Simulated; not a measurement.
Coulomb parameter of the 5f shell of the einsteinium ion Es+ in the model configuration [Rn] 5f10.5 7s1.5, as a second difference U = [E(n + 0.25) + E(n - 0.25) - 2 E(n)] / (0.25)^2 with all orbitals relaxed. "Bare": the charge of the atom changes with n. "Screened": the 7s shell takes up the change at fixed total charge, which measures U(5f,5f) + U(7s,7s) - 2 U(5f,7s). Method: Dirac Kohn-Sham, PBE, spin-unpolarised, spherical densities, point nucleus; open shells are shared between the two j in proportion to 2j + 1; computed with a radial shooting solver on a logarithmic mesh with Libxc functionals.

| case | configuration | E - E(n) (eV) |
|---|---|---|
| start | [Rn] 5f10.5 7s1.5 | 0.000 |
| bare +0.25 | [Rn] 5f10.75 7s1.5 | -3.052 |
| bare -0.25 | [Rn] 5f10.25 7s1.5 | 3.870 |
| screened +0.25 | [Rn] 5f10.75 7s1.25 | -0.775 |
| screened -0.25 | [Rn] 5f10.25 7s1.75 | 1.038 |

U(bare) = 13.090 eV, U(screened by 7s) = 4.208 eV.

Cost: 5 timed runs behind this needed 0.21 to 0.22 s of wall time each (median 0.22 s), on one thread (processor not recorded).
